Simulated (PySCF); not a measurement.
These 6 structures share the formula C5H9BO2. Method used: PBE0-D3(BJ)/def2-SVP geometry optimisation, gas phase in PySCF 2.14.0. One conformer each; no zero-point energy, no entropy. No frequencies were run at this level. Point groups hold within 0.08 Å.

Question: Order them by energy at this level, lowest first, and give relative energies in kcal/mol.
A. `[CH2:1]=[C:2]=[CH:3][B:4]([O:5][CH3:6])[O:7][CH3:8]` with C2–C3–B4–O5 -179°, C3–B4–O5–C6 0°, C3–B4–O7–C8 -179°
B. `[CH2:1]=[C:2]([CH3:3])[C:4](=[CH2:5])[B:6]([OH:7])[OH:8]` with C1–C2–C4–C5 179°, C4–B6–O7–H 178°, C4–B6–O8–H 6°
C. `[CH3:1][CH2:2][C:3]1=[CH:4][CH:5]=[O+:6][BH2-:7][O:8]1` with C1–C2–C3–C4 167°, C3–C4–C5–O6 -13°, C5–O6–B7–O8 37°, O6–B7–O8–C3 -38°, C2–C3–O8–B7 -168°
D. `[CH2:1]1[CH2:2][O:3][B:4]([CH:5]2[CH2:6][CH2:7]2)[O:8]1` with O3–B4–C5–C6 -37°
E. `[OH:1][B:2]([OH:3])[C@@:4]12[CH2:5][CH2:6][C@@H:7]1[CH2:8]2` with H–O1–B2–O3 -2°, O1–B2–O3–H -1°, O1–B2–C4–C5 -172°
F. BMe2(malonaldehydate), `CB1(C)OC=CC=O->1`

Answer: B (0.0), D (3.6), E (6.6), F (14.5), C (25.5), A (35.6).

As drawn, the lowest has an O–H bond, which the highest lacks; the highest has cumulated double bonds, which the lowest lacks.

```tsv
SMILES	E (Eh)	E rel (kcal/mol)	dipole (D)	point group	A, B, C (MHz)
C=C(C)C(=C)B(O)O	-370.63612	0.0	1.28	C1	3241, 1485, 1092
C1COB(C2CC2)O1	-370.63036	3.6	1.59	near Cs	5271, 1337, 1181
OB(O)[C@@]12CC[C@@H]1C2	-370.62560	6.6	2.65	C1	3706, 1622, 1287
CB1(C)OC=CC=O->1	-370.61297	14.5	3.87	near Cs	3180, 1862, 1665
CCC1=CC=[O+][BH2-]O1	-370.59541	25.5	4.91	C1	4690, 1478, 1176
C=C=CB(OC)OC	-370.57946	35.6	1.26	–	2652, 1390, 928.6
```

Question: How do the relative energies change in single points at PBE0/pcSseg-1 (no added dispersion term) on the same geometries?

Answer: 
```
                 SMILES  PBE0-D3(BJ)/def2-SVP (kcal/mol)  PBE0/pcSseg-1 (kcal/mol)  shift
       C=C(C)C(=C)B(O)O                              0.0                       0.0    0.0
         C1COB(C2CC2)O1                              3.6                       4.8   +1.2
OB(O)[C@@]12CC[C@@H]1C2                              6.6                       8.7   +2.1
       CB1(C)OC=CC=O->1                             14.5                      16.7   +2.2
   CCC1=CC=[O+][BH2-]O1                             25.5                      28.1   +2.6
           C=C=CB(OC)OC                             35.6                      33.5   -2.1
```

Each column counts from its own lowest isomer. The order is unchanged; the largest shift is 2.6 kcal/mol.

Wall time of the runs with 17 atoms in the input: PBE0/pcSseg-1 NMR shielding (6 runs), 21 to 57 s each; PBE0-D3(BJ)/def2-SVP geometry optimisation (6 runs), 93 s to 4.8 min each. They ran on one thread of various Arm Neoverse and Intel Xeon processors. This isn't a like-for-like benchmark. The hosts were shared with other jobs.
